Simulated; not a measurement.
Ionisation ladder of einsteinium, from Es66+ to Es87+. Each ion is in the ground configuration listed by NIST, and IE = E(next ion) - E(this ion). Calculated with a radial shooting solver on a logarithmic mesh with Libxc functionals: non-relativistic Kohn-Sham, LDA (Slater exchange, Perdew-Wang correlation), spin-unpolarised, spherical densities, point nucleus; relativity is left out, which matters for an element this heavy.

| species | configuration | E (hartree) | IE, Delta-SCF (eV) | <r> HOMO (bohr) | IE, NIST (eV) | kind | error (eV) |
|---|---|---|---|---|---|---|---|
| Es66+ | [Ar] 3d10 4s2 4p3 | -26720.8361 | 4593.1 | 0.288 | 4700 | theory | -106.9 |
| Es67+ | [Ar] 3d10 4s2 4p2 | -26552.0445 | 4673.4 | 0.287 | 5260 | theory | -586.6 |
| Es68+ | [Ar] 3d10 4s2 4p1 | -26380.3020 | 4753.5 | 0.285 | 5350 | theory | -596.5 |
| Es69+ | [Ar] 3d10 4s2 | -26205.6138 | 4958.5 | 0.290 | 5600 | theory | -641.5 |
| Es70+ | [Ar] 3d10 4s1 | -26023.3912 | 5034.0 | 0.289 | 5690 | theory | -656.0 |
| Es71+ | [Ar] 3d10 | -25838.3955 | 8986.9 | 0.125 | 8960 | theory | +26.9 |
| Es72+ | [Ar] 3d9 | -25508.1336 | 9172.8 | 0.124 | 9140 | theory | +32.8 |
| Es73+ | [Ar] 3d8 | -25171.0396 | 9360.1 | 0.124 | 9330 | theory | +30.1 |
| Es74+ | [Ar] 3d7 | -24827.0636 | 9548.7 | 0.123 | 9530 | theory | +18.7 |
| Es75+ | [Ar] 3d6 | -24476.1565 | 9738.6 | 0.122 | 9720 | theory | +18.6 |
| Es76+ | [Ar] 3d5 | -24118.2700 | 9929.8 | 0.122 | 9910 | theory | +19.8 |
| Es77+ | [Ar] 3d4 | -23753.3568 | 10122.3 | 0.121 | 10400 | theory | -277.7 |
| Es78+ | [Ar] 3d3 | -23381.3709 | 10315.9 | 0.120 | 10590 | theory | -274.1 |
| Es79+ | [Ar] 3d2 | -23002.2677 | 10510.8 | 0.120 | 10810 | theory | -299.2 |
| Es80+ | [Ar] 3d1 | -22616.0046 | 10706.7 | 0.119 | 11010 | theory | -303.3 |
| Es81+ | [Ar] | -22222.5410 | 11225.5 | 0.139 | 11570 | theory | -344.5 |
| Es82+ | [Ne] 3s2 3p5 | -21810.0101 | 11393.7 | 0.138 | 11740 | theory | -346.3 |
| Es83+ | [Ne] 3s2 3p4 | -21391.2985 | 11562.2 | 0.138 | 11930 | theory | -367.8 |
| Es84+ | [Ne] 3s2 3p3 | -20966.3952 | 11730.8 | 0.137 | 12110 | theory | -379.2 |
| Es85+ | [Ne] 3s2 3p2 | -20535.2954 | 11899.3 | 0.137 | 13810 | theory | -1910.7 |
| Es86+ | [Ne] 3s2 3p1 | -20098.0037 | 12067.2 | 0.137 | 14030 | theory | -1962.8 |
| Es87+ | [Ne] 3s2 | -19654.5416 | 12407.0 | 0.145 | 14460 | theory | -2053.0 |

Reference values: NIST Atomic Spectra Database (exp. = measured, semi-emp. = semi-empirical, theory = theoretical value adopted there). The ionisation energy per charge of the ion left behind rises most, in proportion, at Es71+ ([Ar] 3d10), from 70.901 to 124.82 eV. Relativity is left out here, which matters for elements this heavy. Spin polarisation and multiplet splitting are left out, so open shells lie too high by an amount that depends on their filling.

Beside tabulated values, note that spin-unpolarised runs miss the spin-polarisation part of the exchange energy of open shells.

Time and hardware: 23 timed runs behind this needed 0.04 to 0.06 s of wall time each (median 0.05 s), on one thread (processor not recorded).
